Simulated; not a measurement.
HClGeS, SMILES `[SH][Ge][Cl]` (charge 0, multiplicity 3).

Z-matrix (Å, degrees):
```
Ge
Cl 1 2.1966
S 1 2.2488 2 119.39
H 3 1.3498 1 98.25 2 -91.63
```
Charge 0, spin multiplicity 3.

Task: Give the CASSCF energy and the corrected energy for frozen-core SC-NEVPT2@CASSCF(2e,2o)/cc-pVTZ // B3LYP-D3(BJ)/def2-TZVP.

Result: 
| Item | Value |
|---|---|
| CASSCF energy | -2933.0669 Ha |
| corrected energy | -2933.5740 Ha |
